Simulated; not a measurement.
Reaction (redistribution): `CC(Cl)BN` + `C[BH][GeH3]` → `N[BH][GeH3]` + `CBC(C)Cl`

Gas-phase electronic energies from the program, PBE0-D4/def2-TZVP geometries. CCSD(T)/CBS adds triple-zeta CCSD(T) − MP2 to the extrapolated MP2 energy (def2 sets, frozen cores). Functionals use def2-TZVPP. B3LYP here is the variant with VWN-RPA as its local correlation; programs differ in this. For Ge outer-core shells are correlated without core-valence functions, which leaves a few kJ/mol of doubt a bond. Scalar relativity is left out up to krypton. Each species was taken in one conformer, which may not be the lowest. Close contacts that the SMILES don't draw, and that count in the energies: Cl···B 2.30 Å in `CBC(C)Cl`.

Task: Is it downhill or uphill in electronic energy at CCSD(T)/CBS, and by how much? (Best estimate.)

Result: The calculation gave: Downhill: ΔE = -0.15 eV.

Task: What do these levels give: PBE-D4, ωB97X-V, ωB97M-V, r2SCAN, B3LYP, SCS-MP2/def2-TZVPP, CCSD/def2-TZVPP, CCSD(T)/def2-TZVPP, HF/def2-QZVPP, MP2/def2-QZVPP, SCS-MP2/def2-QZVPP, MP2/CBS(def2)? (An estimate is asked.)

Result: the program gave: PBE-D4 -0.20, ωB97X-V -0.13, ωB97M-V -0.16, r2SCAN -0.17, B3LYP -0.11, SCS-MP2/def2-TZVPP -0.15, CCSD/def2-TZVPP -0.12, CCSD(T)/def2-TZVPP -0.16, HF/def2-QZVPP 0.02, MP2/def2-QZVPP -0.18, SCS-MP2/def2-QZVPP -0.14, MP2/CBS(def2) -0.18 eV.

Largest T1 diagnostic among the species: 0.013.

In def2-TZVPP, CCSD(T) changes the Hartree–Fock value by −0.18 eV (the triples alone add −0.04 eV) and MP2 changes it by −0.21 eV.

Wall times of runs on species here (9 to 13 atoms): PBE-D4/def2-TZVPP single point (4 runs), 1.1 to 4.8 s each; B97M-V/def2-TZVPP single point (3 runs), 3 to 14 s each; MP2/def2-QZVPP single point (4 runs), 7.5 to 48 s each; PBE0-D4/def2-TZVP vibrational analysis (3 runs), 37 s to 2.8 min each. They ran on 2 to 4 threads of various AMD EPYC and Arm Neoverse processors (where recorded). Some hosts were shared, so the times are rough. The program was a development build.
